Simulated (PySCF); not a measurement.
SMILES Fc1ccc(Cl)cc1, C6H4ClF

Geometry:
| atom | x (Å) | y (Å) | z (Å) |
| --- | --- | --- | --- |
| F1 | -2.027 | 0.192 | -0.041 |
| C2 | -0.698 | 0.131 | -0.007 |
| C3 | 0.035 | 1.312 | 0.028 |
| C4 | 1.425 | 1.249 | 0.063 |
| C5 | 2.060 | 0.007 | 0.063 |
| Cl6 | 3.790 | -0.071 | 0.108 |
| C7 | 1.317 | -1.173 | 0.028 |
| C8 | -0.074 | -1.110 | -0.007 |
| H9 | -0.490 | 2.269 | 0.027 |
| H10 | 2.022 | 2.162 | 0.091 |
| H11 | 1.829 | -2.136 | 0.029 |
| H12 | -0.681 | -2.016 | -0.035 |

The calculation used PySCF, TDDFT CAM-B3LYP/aug-cc-pVDZ excited states, vertical, gas phase. Geometry: PBE0-D3(BJ)/def2-SVP.

Singlets 6 and 7 lie within 0.01 eV of each other, so their separate moments and overlaps can depend on how they mix.

**Question.** Give the one- and two-photon strengths of the lowest singlets.

**Answer.** δ for parallel linear polarisation; σ at the peak of a Lorentzian of half width 0.1 eV, single beam; Ω is circular over linear.
| state | E (eV) | f | photon λ (nm) | δ (au) | σ (GM) | Ω | main |
| --- | --- | --- | --- | --- | --- | --- | --- |
| S1 | 5.15 | 0.020 | 482 | 3.9 | 0.04 | 1.50 | HOMO→LUMO 0.79, HOMO−1→LUMO+2 0.19 |
| S2 | 5.89 | 0.068 | 421 | 2.29 | 0.03 | 1.00 | HOMO→LUMO+2 0.76, HOMO−1→LUMO 0.23 |
| S3 | 6.23 | 0.001 | 398 | <0.1 | 0.00 | – | HOMO→LUMO+1 0.77 |
| S4 | 6.60 | 0.005 | 376 | 9.38 | 0.15 | 1.50 | HOMO→LUMO+6 0.56, HOMO→LUMO+1 0.12 |
| S5 | 6.85 | 0.000 | 362 | 2.12 | 0.04 | 1.50 | HOMO→LUMO+3 0.94 |
| S6 | 6.87 | 0.628 | 361 | 6.42 | 0.11 | 0.73 | HOMO−1→LUMO 0.74, HOMO→LUMO+2 0.21 |

Among these, the strongest one-photon state is S6, the strongest two-photon state S4, with a dipole change of 5.9 D (relaxed, norm of the difference vector).

The PySCF run behind this (12 atoms in its input) needed 45 s (wall time) on one thread of Arm Neoverse V2. The host was shared with other jobs.
